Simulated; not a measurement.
(Me2In-mu-OH)3 (C₆H₂₁In₃O₃). The state is a triplet with charge 0. Geometry PBE0-D4/def2-SVP, that of the neutral singlet; atoms count from 1.

```xyz
33

In   -2.121   -0.731   -0.373
C    -3.060   -1.653   -2.090
C    -2.671   -0.112    1.611
O    -1.128    0.988   -1.256
In    0.595    2.122   -0.575
C     1.373    2.951   -2.416
C     0.058    2.807    1.390
O     1.897    0.413   -0.251
In    1.553   -1.423    0.856
C     2.935   -2.805   -0.073
C     1.024   -0.777    2.837
O    -0.330   -1.928   -0.103
H    -2.335   -1.766   -2.912
H    -3.452   -2.650   -1.835
H    -3.900   -1.040   -2.452
H    -3.145    0.881    1.582
H    -3.378   -0.825    2.060
H    -1.775   -0.061    2.246
H    -1.174    0.959   -2.218
H     1.476    2.164   -3.180
H     2.362    3.405   -2.252
H     0.703    3.730   -2.810
H    -0.748    2.179    1.795
H    -0.294    3.849    1.359
H     0.927    2.752    2.061
H     2.475    0.267   -1.008
H     2.852   -2.755   -1.171
H     3.973   -2.570    0.207
H     2.723   -3.838    0.243
H     1.895   -0.817    3.507
H     0.235   -1.423    3.248
H     0.657    0.258    2.803
H    -0.201   -2.546   -0.830
```

In the def2 sets In takes a core potential; there is no spin–orbit coupling. At PBE0-D4/def2-SVP a singlet of charge 0 lies 5.70 eV below the triplet at the same geometry.

(1) Estimate the Mulliken populations of the heavy atoms from the PBE0/def2-SVP orbitals of the program.

(2) Where does the spin sit?

(3) And the Mayer bond orders between bonded heavy atoms (over 0.3)?

## Answers

(1) 
```tsv
atom	charge (e)	spin (α − β)
In1	0.62	0.06
C2	-0.37	0.01
C3	-0.37	0.00
O4	-0.55	0.00
In5	0.62	0.06
C6	-0.37	0.01
C7	-0.38	0.00
O8	-0.52	-0.01
In9	0.32	0.66
C10	-0.11	0.51
C11	-0.20	0.48
O12	-0.52	-0.01
```
Mulliken values and Mayer orders depend strongly on the basis.

(2) Summed by element: In 0.79, C 1.00, O -0.01, H 0.22, of 2 unpaired in all. Largest on single atoms: In9 0.66, C10 0.51, C11 0.48.

(3) In1–C2 0.92 (2.16 Å); In1–C3 0.94 (2.15 Å); In1–O4 0.53 (2.17 Å); In1–O12 0.53 (2.17 Å); O4–In5 0.53 (2.17 Å); In5–C6 0.92 (2.16 Å); In5–C7 0.94 (2.15 Å); In5–O8 0.52 (2.17 Å); O8–In9 0.55 (2.17 Å); In9–C10 0.31 (2.16 Å); In9–C11 0.52 (2.15 Å); In9–O12 0.54 (2.17 Å).
